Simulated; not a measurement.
Total energies of Sn(NCO)H3 (CH₃NOSn) from the program at PBE0-D4/def2-TZVP, gas phase (1 Eh = 27.2114 eV = 2625.5 kJ/mol). The reference geometry is relaxed at r2SCAN-D4/def2-SVP.

```
                 state                       geometry  energy (Eh)
      charge 0 singlet                      reference   -384.07395
      charge 1 doublet                      reference   -383.69538
      charge 1 doublet  relaxed at r2SCAN-D4/def2-SVP   -383.70320
free Sn atom (triplet)                              –   -214.25870
 free N atom (quartet)                              –    -54.54382
 free C atom (triplet)                              –    -37.80537
 free O atom (triplet)                              –    -75.01860
 free H atom (doublet)                              –     -0.50104
```

In the def2 sets Sn takes a core potential; there is no spin–orbit coupling.

Q: Work out the vertical ionisation energy to the doublet.

A: E(charge 1 doublet) − E(charge 0 singlet) = -383.69538 − (-384.07395) = 0.37857 Eh = 10.30 eV. For comparison, −ε of the highest occupied level is 8.13 eV at this level, 2.17 eV less.

Q: How much does the charge 1 doublet relax, and what is the adiabatic ionisation energy?

A: Relaxation: -383.69538 − (-383.70320) = 0.00782 Eh = 0.21 eV. Adiabatic ionisation energy: 0.37075 Eh = 10.09 eV, without zero-point energy. 

Q: What is the binding energy per atom against free atoms?

A: Atoms: 1 × (-214.25870) + 1 × (-54.54382) + 1 × (-37.80537) + 1 × (-75.01860) + 3 × (-0.50104) = -383.12961 Eh. Binding: -383.12961 − (-384.07395) = 0.94434 Eh = 25.70 eV, or 3.67 eV for each of 7 atoms (no zero-point energy, no counterpoise term).

Cost: 3 timed runs behind this (PBE0-D4/def2-TZVP single point; inputs of 7 atoms) needed 2.1 to 9 s of wall time each, on 2 threads of AMD EPYC 7R13. Launch command: `dft run in.yaml --threads 2 --pin off --events-out ev --progress --plain --max-ram 32768MiB --backend cpu`. The hosts were shared, so the times are rough. The program was a development build.
